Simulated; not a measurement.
`[F][Ge][O][SiH3]`. Charge 0, multiplicity 1.

```xyz
7

F    -1.114    0.217    2.147
Ge   -2.193   -0.022    0.772
O    -0.955   -0.116   -0.486
Si    0.695   -0.036   -0.575
H     1.075   -0.203   -2.000
H     1.179    1.281   -0.088
H     1.313   -1.120    0.230
```

What are the harmonic wavenumbers in cm⁻¹ at PBE0-D4/def2-TZVP (finite differences of forces, unscaled)? (An estimate is asked.)

The calculation gave: 68, 81, 109, 283, 516, 646, 725, 731, 951, 957, 958, 997, 2231, 2233, 2237.

Is this a minimum?

Yes, all 15 modes are real.

Give the ideal-gas thermochemistry at 298.15 K and 1 bar (rigid rotor, harmonic oscillator; point group Cs, symmetry number 1).

Zero-point energy 82.1 kJ/mol; H(298) − E = 101.1 kJ/mol; entropy 344.8 J/(mol·K), of which translation 170.4, rotation 112.3, vibration 62.1; G(298) − E = -1.7 kJ/mol. Modes under 100 cm⁻¹ are hindered rotations or soft bends, so the harmonic entropy is rough.

Wall-clock times of runs on this molecule (7 atoms): PBE0-D4/def2-TZVP relaxation, 22 s; PBE0-D4/def2-TZVP vibrational analysis, 63 s. They ran on 4 threads of Arm Neoverse V1. The hosts were shared with other jobs. The program was a development build.
